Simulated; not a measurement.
Consider the ligand exchange at the Si–C bond: `O[SiH](F)C[SiH3]` + `C[SiH](N)O` → `C[Si@H](O)N[Si@@H](O)F` + `C[SiH3]`.

Computed with an electronic-structure code on PBE0-D4/def2-TZVP structures; ΔE is electronic, products minus reactants. CCSD(T)/CBS is the MP2 limit (def2-TZVPP, def2-QZVPP) plus CCSD(T) − MP2 in def2-TZVPP, frozen cores. This one scheme is used for every species. DFT in def2-TZVPP. B3LYP here is the variant with VWN-RPA as its local correlation; programs differ in this. One conformer a species, not always the lowest.

Question: Is it downhill or uphill in electronic energy at CCSD(T)/CBS, and by how much? (An estimate is asked.)

Answer: The calculation gave: Downhill: ΔE = -79.7 kJ/mol.

Question: What do these levels give: r2SCAN-D4, B3LYP-D4, ωB97X-V, B3LYP, HF/def2-TZVPP, CCSD(T)/def2-TZVPP? (Estimate.)

Answer: the program gave: r2SCAN-D4 -81.3, B3LYP-D4 -82.8, ωB97X-V -80.0, B3LYP -79.2, HF/def2-TZVPP -87.0, CCSD(T)/def2-TZVPP -81.6 kJ/mol.

Largest T1 diagnostic among the species: 0.011.

From PBE to PBE0 (25 % exact exchange), in def2-TZVPP and without D4, ΔE moves by −3.2 kJ/mol. The D4 term adds −3.7 kJ/mol with B3LYP and −2.1 kJ/mol with PBE0; it sums over pairs of atoms, weighted by their polarisabilities, and B3LYP, whose exchange is more repulsive, gets the larger term. In def2-TZVPP, CCSD(T) changes the Hartree–Fock value by +5.4 kJ/mol (the triples alone add +0.5 kJ/mol) and MP2 changes it by +5.2 kJ/mol.

Wall-clock times of runs on species here (8 to 15 atoms): PBE0-D4/def2-TZVPP single point (4 runs), 0.7 to 5.5 s each on 2 to 4 threads, plus one NVIDIA H100 GPU for one of the runs; PBE0-D4/def2-TZVP vibrational analysis (2 runs), 18 s to 2.5 min each on 2 to 4 threads. They ran on various AMD EPYC and Arm Neoverse processors (where recorded). Some hosts and some GPUs were shared, so the times are rough. The program was a development build.
